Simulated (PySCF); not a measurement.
**Working out the excitation energy of At**

At [Xe] 4f14 5d10 6s2 6p5 (2P) → At [Xe] 4f14 5d10 6s1 6p5 6d1 (high-spin determinant). All numbers are calculated (PySCF 2.14, a scalar-relativistic core potential, in aug-cc-pwCVDZ-PP with ECP60MDF). Frozen: nothing. Energies in hartree (1 hartree = 27.21139 eV):

```tsv
part	At (lower)	At (upper)
UHF	-261.354791	-260.522437
MP2 opposite-spin	-0.331249	-0.341328
MP2 same-spin	-0.196050	-0.187231
```

What does Hartree-Fock give?

(-260.522437) − (-261.354791) = 0.832354 hartree = 22.650 eV.

What do MP2 and SCS-MP2 (6/5 opposite-spin, 1/3 same-spin) give?

The opposite-spin parts differ by -0.274 eV and the same-spin parts by 0.240 eV. MP2: 22.650 + (-0.274) + (0.240) = 22.616 eV. SCS-MP2: 22.650 + 1.2 × (-0.274) + (0.240)/3 = 22.401 eV.

One determinant can mix LS terms or lose the atom's symmetry, so its energy needn't be that of a pure term.

The upper state lies above the first ionisation limit, where it may autoionise and the basis confines it.

A double-zeta basis recovers only part of the correlation energy.
